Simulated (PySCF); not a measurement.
BO (SMILES [B]=O), doublet, geometry from GFN2-xTB; B3LYP/def2-SVP, IEF-PCM(water) run with PySCF.

This input is right and runs as meant.

The PySCF input:
```python
from pyscf import gto, scf, dft, solvent

mol = gto.M(
    atom='''
B    -0.000000   -0.000000   -0.729159
O     0.000000    0.000000    0.455724
''',
    basis='def2-svp',
    charge=0,
    spin=1,
    verbose=4,
)

mf = dft.UKS(mol)
mf.xc = 'b3lyp'
mf = mf.PCM()
mf.with_solvent.method = 'IEF-PCM'
mf.with_solvent.eps = 78.3553
mf.kernel()
```

It converges to -99.95515 Eh.

Edit:
```diff
 mf.with_solvent.method = 'IEF-PCM'
-mf.with_solvent.eps = 78.3553
+mf.with_solvent.eps = 1.78
 mf.kernel()
```

Q: Predict the outcome of the edited job.

A: The optical dielectric constant of water was typed for the static one. The run ends without an error, but with the wrong result: -99.95242 Eh against -99.95515 Eh for the correct input (1.72 kcal/mol).

Edit:
```diff
 mf.with_solvent.method = 'IEF-PCM'
-mf.with_solvent.eps = 78.3553
+mf.with_solvent.eps = 'water'
 mf.kernel()
```

Q: Predict the outcome of the edited job.

A: Eps was given the solvent's name. The program stops before any SCF cycle: `TypeError: unsupported operand type(s) for -: 'str' and 'float'`.

Edit:
```diff
 mf = mf.PCM()
-mf.with_solvent.method = 'IEF-PCM'
+mf.with_solvent.method = 'IEFPCM-SMD'
 mf.with_solvent.eps = 78.3553
```

Q: What does the program do after this edit?

A: The model's name is misspelt. The program stops before any SCF cycle: `RuntimeError: Unknown implicit solvent model: IEFPCM-SMD`.
